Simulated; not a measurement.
All-electron atom: Fr12+ in [Xe] 4f14 5d7 (the NIST ground configuration). Method: scalar-relativistic Kohn-Sham, BLYP, spin-polarised, spherical densities, finite nucleus; open shells are filled with parallel spins first (spin-orbit coupling, left out, can overturn this in heavy ions); Fermi nuclear charge, rms radius 5.6951 fm; computed with a radial shooting solver on a logarithmic mesh with Libxc functionals.

Unscreened Slater integrals over Kohn-Sham orbitals (cm^-1). They are taken over the spin-up orbitals.

| integral | value |
|---|---|
| F0(5d,5d) | 207110 |
| F2(5d,5d) | 111030 |
| F4(5d,5d) | 76041 |
| F0(5d,5p) | 221060 |
| F2(5d,5p) | 116630 |
| G1(5d,5p) | 145190 |
| G3(5d,5p) | 91978 |
| F0(5d,5s) | 229830 |
| G2(5d,5s) | 102660 |
| F0(5p,5p) | 239380 |
| F2(5p,5p) | 129910 |
| F0(5p,5s) | 251510 |
| G1(5p,5s) | 168490 |
| F0(5s,5s) | 266590 |

Derived for the open shells (J is the average intra-shell exchange parameter used in DFT+U). 5d: Racah B = F2/49 - 5 F4/441 = 1404 cm^-1, C = 35 F4/441 = 6035 cm^-1, C/B = 4.30, F4/F2 = 0.685, J = (F2 + F4)/14 = 13360 cm^-1.

Timing: the calculation behind this took 0.29 s (wall time) on one thread (processor not recorded).
